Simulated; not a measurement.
The numbers below are computed, except where a source is named.
Species: Po26+. Configuration: [Kr] 4d10 4f12.

Level of theory: Dirac Kohn-Sham, BLYP, spin-unpolarised, spherical densities, finite nucleus; open shells fill j = l - 1/2 first; Fermi nuclear charge, rms radius 5.5628 fm (a radial shooting solver on a logarithmic mesh with Libxc functionals).

Energy parts (Ry):
| part | energy |
|---|---|
| total | -43886.4844 |
| kinetic | 51569.6118 |
| electron-nucleus | -108212.7324 |
| Hartree | 13516.6648 |
| exchange-correlation | -760.0286 |

Orbitals (lengths in bohr, moments of r in powers of bohr; r(90%) holds 90 % of the orbital's charge):
orbital,occ.,eigenvalue (Ry),<r>,r(90%),<1/r>,<r^2>
1s1/2,2,-6894.117,0.01554,0.0285,105.1,0.0003357
2s1/2,2,-1287.962,0.06466,0.102,26.12,0.005017
2p1/2,2,-1240.993,0.05289,0.0887,26.09,0.003514
2p3/2,4,-1060.291,0.06206,0.101,20.53,0.004690
3s1/2,2,-352.8799,0.1679,0.247,9.585,0.03240
3p1/2,2,-331.4959,0.1584,0.239,9.500,0.02934
3p3/2,4,-290.7710,0.1750,0.262,8.042,0.03558
3d3/2,4,-255.6495,0.1517,0.236,7.944,0.02701
3d5/2,6,-247.0316,0.1567,0.242,7.624,0.02869
4s1/2,2,-121.0727,0.3650,0.522,4.140,0.1503
4p1/2,2,-111.6564,0.3643,0.527,4.039,0.1509
4p3/2,4,-101.1505,0.3965,0.572,3.545,0.1782
4d3/2,4,-85.77523,0.3946,0.583,3.374,0.1790
4d5/2,6,-83.75450,0.4042,0.596,3.266,0.1875
4f5/2,6,-63.78070,0.3933,0.606,3.009,0.1798
4f7/2,6,-63.27064,0.3978,0.612,2.970,0.1837

The highest occupied level is 4f7/2 at -860.84 eV. For comparison, the ionisation energy in NIST's Atomic Spectra Database is 870 eV (theoretical). In exact Kohn-Sham theory the highest level is minus the ionisation energy; the functional's error, spin-orbit coupling or QED terms that a run lacks, the filling of open shells and the uncertainty of a tabulated value can all part the two. Summed over all electrons, <r^2> = 5.919 bohr^2, which gives a Langevin (diamagnetic) susceptibility term of -4.69 x 10^-6 cm^3/mol. The electron density at the nucleus is 3.212e+06 e/bohr^3.

Beside tabulated values, note that spin-unpolarised runs miss the spin-polarisation part of the exchange energy of open shells.

Time and hardware: the run behind this took 0.11 s (wall time) on one thread of Arm Neoverse V2. The host was shared with other jobs, which can slow a run.
